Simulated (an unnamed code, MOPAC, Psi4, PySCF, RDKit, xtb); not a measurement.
Two geometries of SMILES C([SiH2][Si](F)(F)F)C(F)(F)F (C2H4F6Si2), singlet, relaxed at B3LYP-D3(BJ)/def2-SVP with one dihedral held; other torsions can differ between them too.

Structure A

```
14

F     -3.1841     1.1767     0.5691
C     -2.3377     0.4518    -0.1791
F     -2.4281     0.9062    -1.4416
F     -2.7886    -0.8191    -0.1780
C     -0.9218     0.5324     0.3361
Si     0.3219    -0.5964    -0.5604
Si     2.4119     0.2026     0.0720
F      2.5020     1.7802    -0.2586
F      3.6446    -0.5191    -0.6699
F      2.6496     0.0458     1.6595
H     -0.9256     0.2742     1.4064
H     -0.5894     1.5787     0.2515
H      0.1943    -0.4701    -2.0360
H      0.1721    -2.0137    -0.1394
```

Structure B

```
14

F      3.1281     1.3141     0.6695
C      2.3858     0.5319    -0.1259
F      2.6655     0.8675    -1.3969
F      2.8139    -0.7407     0.0517
C      0.9122     0.6465     0.1693
Si    -0.1712    -0.5670    -0.8230
Si     0.1672    -2.6378     0.1900
F      0.5002    -2.3670     1.7474
F     -1.1372    -3.5833     0.1498
F      1.3809    -3.4959    -0.4264
H      0.7576     0.4476     1.2408
H      0.6010     1.6837    -0.0284
H     -1.5982    -0.1869    -0.6366
H      0.1784    -0.5870    -2.2664
```

**Question.** Which is lower in energy at the level CCSD(T) on RHF/cc-pVDZ, frozen core // B3LYP-D3(BJ)/def2-SVP in the unnamed code, and by how much?

**Answer.** B is lower, by 0.49 kcal/mol (dihedral C2–C5–Si6–Si7: 165° in A, 75° in B).

E(B) − E(A) in kcal/mol at the other levels, on the same two geometries: MMFF94 // B3LYP-D3(BJ)/def2-SVP (RDKit) -3.46; B3LYP/def2-TZVP // B3LYP-D3(BJ)/def2-SVP (Psi4) 0.73; B3LYP-D3(BJ)/def2-TZVP // B3LYP-D3(BJ)/def2-SVP (Psi4) 0.11; PBE/def2-TZVP // B3LYP-D3(BJ)/def2-SVP (Psi4) 0.54; PBE-D3(BJ)/def2-TZVP // B3LYP-D3(BJ)/def2-SVP (Psi4) 0.19; wB97M-V/def2-TZVP // B3LYP-D3(BJ)/def2-SVP (Psi4) -0.28; RHF/cc-pVDZ // B3LYP-D3(BJ)/def2-SVP (unnamed code) 0.12; MP2 on RHF/cc-pVDZ, frozen core // B3LYP-D3(BJ)/def2-SVP (unnamed code) -0.48; CCSD on RHF/cc-pVDZ, frozen core // B3LYP-D3(BJ)/def2-SVP (unnamed code) -0.41; RHF/cc-pVTZ // B3LYP-D3(BJ)/def2-SVP (unnamed code) 0.57; MP2 on RHF/cc-pVTZ, frozen core // B3LYP-D3(BJ)/def2-SVP (unnamed code) -0.15; UFF // B3LYP-D3(BJ)/def2-SVP (RDKit) 1.18; PM3, restricted, heats of formation // B3LYP-D3(BJ)/def2-SVP (MOPAC) 1.50; PM7, restricted, heats of formation // B3LYP-D3(BJ)/def2-SVP (MOPAC) 0.82; GFN1-xTB // B3LYP-D3(BJ)/def2-SVP (xtb) 0.06; restricted B3LYP/6-31G*, spherical d, density fitting // B3LYP-D3(BJ)/def2-SVP (PySCF) -0.17; restricted MP2 (frozen core)/3-21G // B3LYP-D3(BJ)/def2-SVP (PySCF) -1.84; restricted B3LYP/6-311+G**, spherical d, density fitting // B3LYP-D3(BJ)/def2-SVP (PySCF) 0.43; restricted M06-2X/6-31G*, spherical d, density fitting // B3LYP-D3(BJ)/def2-SVP (PySCF) -0.92.

MMFF94 has few fitted parameters for silicon.
